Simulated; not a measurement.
Polarisabilities and homonuclear dispersion coefficients (atomic units). Calculated with a radial shooting solver on a logarithmic mesh with Libxc functionals: scalar-relativistic Kohn-Sham, LDA (Slater exchange, Perdew-Wang correlation), spin-unpolarised, spherical densities, finite nucleus; Fermi nuclear charge, rms radius of each element as measured or else 0.836 A^(1/3) + 0.57 fm. Response by self-consistent Sternheimer equations with the Hartree and adiabatic LDA kernel, the relativistic mass of each level held fixed and spin-orbit coupling left out. For heavy and open-shell atoms this level of theory can miss by tens of per cent. "Uncoupled" leaves out the induced potential. Quadrupole and octupole values are given only where no p, d or f shell is open.

| species | configuration | alpha1 (bohr^3) | alpha1, uncoupled | alpha2 (bohr^5) | alpha3 (bohr^7) | C6 | C8 | recommended alpha1 |
|---|---|---|---|---|---|---|---|---|
| Nb | [Kr] 4d4 5s1 | 97.62 | 183.0 | - | - | 1103 | - | 98 +/- 8 |
| V | [Ar] 3d3 4s2 | 79.32 | 152.0 | - | - | 830.0 | - | 87 +/- 10 |
| Cs+ | [Xe] | 16.22 | 27.29 | 90.94 | 1023 | 140.9 | 4217 | - |
| Po | [Hg] 6p4 | 49.07 | 77.39 | - | - | - | - | 44 +/- 4 |
| Au+ | [Xe] 4f14 5d10 | 14.24 | 24.77 | 140.5 | 753.6 | 106.7 | 2707 | - |
| Ge | [Ar] 3d10 4s2 4p2 | 48.03 | 67.10 | - | - | 416.7 | - | 40 +/- 1 |
| Db3+ | [Rn] 5f14 6d2 | 10.32 | 16.56 | - | - | 66.44 | - | - |

Recommended values: Schwerdtfeger and Nagle, table of static dipole polarisabilities (2023 update), measured or computed.

Beside tabulated values, note that spin-unpolarised runs miss the spin-polarisation part of the exchange energy of open shells.

Cost: 7 timed runs behind this needed 0.42 to 3.8 s of wall time each (median 0.87 s), on one thread (processor not recorded).
